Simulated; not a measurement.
Consider the redistribution: `F[SiH2]F` + `C[Se]C(O)F` → `C[SiH](F)F` + `OC(F)[SeH]`.

Isolated molecules relaxed with PBE0-D4/def2-TZVP; ΔE leaves out vibrations. CBS: MP2 limit from def2 TZ/QZ plus the TZ coupled-cluster correction, frozen cores. This one scheme is used for every species. DFT in def2-TZVPP. For Se outer-core shells are correlated without core-valence functions, which leaves a few kJ/mol of doubt a bond. Scalar relativity is left out up to krypton. Each species was taken in one conformer, which may not be the lowest.

`F[SiH2]F`:

Z-matrix (Å, degrees):
```
Si
F 1 1.586
F 1 1.586 2 108.0
H 1 1.474 2 108.5 3 117.4
H 1 1.474 2 108.5 3 -117.4
```

`C[Se]C(O)F`:

Cartesian coordinates in Å:
```
C 0.533 1.188 1.049
Se -0.943 1.129 -0.211
C -0.478 -0.610 -0.970
O -0.490 -1.563 0.010
F -1.426 -0.885 -1.926
H 1.487 1.186 0.524
H 0.465 0.347 1.734
H 0.429 2.122 1.599
H 0.485 -0.554 -1.488
H -0.062 -2.361 -0.321
```

`C[SiH](F)F`:

Z-matrix (Å, degrees):
```
C
Si 1 1.840
H 1 1.092 2 110.7
H 1 1.093 2 110.6 3 -120.1
H 1 1.093 2 110.6 3 120.1
F 2 1.591 1 109.8 3 58.6
F 2 1.591 1 109.8 3 -58.5
H 2 1.477 1 114.8 3 -179.9
```

`OC(F)[SeH]`:

```xyz
7

O     0.826   -0.864   -0.896
C     0.414   -0.095    0.144
F    -0.153   -0.850    1.135
Se   -0.918    1.236   -0.474
H     0.052   -1.248   -1.327
H     1.286    0.407    0.560
H    -1.509    1.414    0.857
```

```json
{"level": "r2SCAN-D4", "ΔE (eV)": "-0.76"}
{"level": "ωB97X-V", "ΔE (eV)": "-0.68"}
{"level": "ωB97M-V", "ΔE (eV)": "-0.71"}
{"level": "B2PLYP", "ΔE (eV)": "-0.67"}
{"level": "r2SCAN", "ΔE (eV)": "-0.76"}
{"level": "PBE0", "ΔE (eV)": "-0.73"}
{"level": "MP2/def2-TZVPP", "ΔE (eV)": "-0.62"}
{"level": "SCS-MP2/def2-TZVPP", "ΔE (eV)": "-0.59"}
```

(1) What does CCSD(T)/CBS give? (Estimate.)

Largest T1 diagnostic among the species: 0.012.

Answers

(1) Computed: -0.66 eV. The listed levels differ from it by -0.10, -0.02, -0.05, -0.01, -0.10, -0.07, 0.04, 0.07 eV.

CCSD(T)/CBS has its own doubt, a few kJ/mol and more with outer-core shells, so smaller differences from it don't rank the levels.

Wall times of runs on species here (5 to 10 atoms): PBE0-D4/def2-TZVPP single point (4 runs), 0.6 to 12 s each on 2 to 4 threads; B97M-V/def2-TZVPP single point (3 runs), 1.9 to 29 s each on 2 to 4 threads; PBE0-D4/def2-TZVP relaxation (4 runs), 2.6 s to 2 min each on 2 to 4 threads; CCSD(T)/def2-TZVPP single point (4 runs), 1.7 s to 5.4 min each on 2 to 4 threads, plus one NVIDIA H100 GPU for one of the runs. They ran on various AMD EPYC and Arm Neoverse processors. The hosts and some GPUs were shared, so the times are rough. The program was a development build.
